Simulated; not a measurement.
Reaction (formal exchange of groups at the Al–Si bond): `[SiH3][Al]([SiH3])[SiH3]` + `CF` → `F[CH2][Al]([SiH3])[SiH3]` + SiH₄

Program: an electronic-structure code. Geometries: PBE0-D4/def2-TZVP. ΔE: electronic, gas phase. CBS: MP2 limit from def2 TZ/QZ plus the TZ coupled-cluster correction, frozen cores. This one scheme is used for every species. Functionals use def2-TZVPP. B3LYP here is the variant with VWN-RPA as its local correlation; programs differ in this. One conformer a species, not always the lowest.

| level | ΔE (kJ/mol) | difference from CCSD(T)/CBS |
| --- | --- | --- |
| PBE-D4 | 38.4 | 7.0 |
| r2SCAN-D4 | 32.8 | 1.4 |
| PBE0-D4 | 40.4 | 9.0 |
| B3LYP-D4 | 28.1 | -3.3 |
| ωB97X-V | 28.4 | -3.0 |
| ωB97M-V | 22.3 | -9.1 |
| B2PLYP | 27.0 | -4.4 |
| PBE | 37.6 | 6.2 |
| r2SCAN | 32.6 | 1.2 |
| PBE0 | 39.5 | 8.1 |
| B3LYP | 26.7 | -4.7 |
| HF/def2-TZVPP | 28.6 | -2.8 |
| MP2/def2-TZVPP | 28.5 | -2.9 |
| SCS-MP2/def2-TZVPP | 26.8 | -4.6 |
| CCSD/def2-TZVPP | 32.2 | 0.8 |
| CCSD(T)/def2-TZVPP | 32.6 | 1.2 |
| HF/def2-QZVPP | 28.0 | -3.4 |
| MP2/def2-QZVPP | 27.6 | -3.8 |
| SCS-MP2/def2-QZVPP | 26.0 | -5.4 |
| HF/CBS(def2) | 27.9 | -3.5 |
| MP2/CBS(def2) | 27.2 | -4.2 |
| CCSD/CBS(def2) | 30.9 | -0.5 |
| CCSD(T)/CBS | 31.4 | 0 |

Largest T1 diagnostic among the species: 0.014.

CCSD(T)/CBS has its own doubt, a few kJ/mol and more with outer-core shells, so smaller differences from it don't rank the levels.

Wall times of runs on species here (5 to 13 atoms): PBE-D4/def2-TZVPP single point (4 runs), 0.6 to 2.6 s each; B3LYP-D4/def2-TZVPP single point (4 runs), 0.65 to 6 s each; PBE0-D4/def2-TZVP vibrational analysis (3 runs), 7.5 s to 2.8 min each; CCSD(T)/def2-TZVPP single point (4 runs), 1 s to 3.7 min each. They ran on 2 to 4 threads of Arm Neoverse V2 (where recorded). Some hosts were shared, and the program was a development build.
